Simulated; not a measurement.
Results of a calculation; reference values are marked as such.
Q: Excited configurations of Fr XIX: one electron is placed in a higher orbital outside [Xe] 4f14. The ground configuration is [Xe] 4f14 5d1. Level of theory: Dirac Kohn-Sham, LDA (Slater exchange, Perdew-Wang correlation), spin-unpolarised, spherical densities, finite nucleus; open shells fill j = l - 1/2 first; Fermi nuclear charge, rms radius 5.6951 fm (a radial shooting solver on a logarithmic mesh with Libxc functionals). Excitation = E - E(ground); binding = E(ion) - E, where the ion is the core of charge +19; n* = 19/sqrt(2 binding) in atomic units. These energies are relativistic, and a one-electron ion of charge +19 with no core already has n* below n in this formula (Dirac formula, point nucleus: 5f5/2 4.998, 6s1/2 5.992, 6p1/2 5.992, 6d3/2 5.996, 6f5/2 5.998, 7s1/2 6.991, 7p1/2 6.991, 7d3/2 6.996, 7f5/2 6.998). The quantum defect is therefore taken as that value minus n*, so that it holds no relativistic shift of the bare ion.

| outer orbital | excitation (eV) | binding (eV) | n* | quantum defect | eigenvalue (eV) | <r> (bohr) |
|---|---|---|---|---|---|---|
| 5f5/2 | 105.26 | 296.87 | 4.068 | 0.931 | -285.72 | 1.012 |
| 6p1/2 | 113.48 | 288.65 | 4.125 | 1.867 | -280.69 | 1.327 |
| 6d3/2 | 167.05 | 235.08 | 4.571 | 1.425 | -228.48 | 1.532 |
| 6f5/2 | 214.13 | 188.00 | 5.111 | 0.887 | -182.45 | 1.770 |
| 7s1/2 | 204.76 | 197.38 | 4.988 | 2.003 | -192.56 | 1.991 |
| 7p1/2 | 216.78 | 185.35 | 5.148 | 1.844 | -180.74 | 2.072 |
| 7d3/2 | 244.92 | 157.21 | 5.589 | 1.407 | -153.17 | 2.346 |
| 7f5/2 | 270.88 | 131.25 | 6.117 | 0.880 | -127.71 | 2.662 |

Estimate the row for 6s1/2.

A: excitation (eV) 90.210; binding (eV) 311.92; n* 3.968; quantum defect 2.023; eigenvalue (eV) -303.52; <r> (bohr) 1.272. The Delta-SCF ionisation energy is 402.13 eV (NIST Atomic Spectra Database: 400 eV, theoretical). Self-interaction in the functional shifts the binding energies and quantum defects, so they are the method's values and not measured ones. Spin polarisation and multiplet splitting are left out, so open shells lie too high by an amount that depends on their filling.

Beside tabulated values, note that spin-unpolarised runs miss the spin-polarisation part of the exchange energy of open shells.

Time and hardware: 11 timed runs behind this took 0.13 to 0.14 s of wall time each (median 0.14 s), on one thread (processor not recorded).
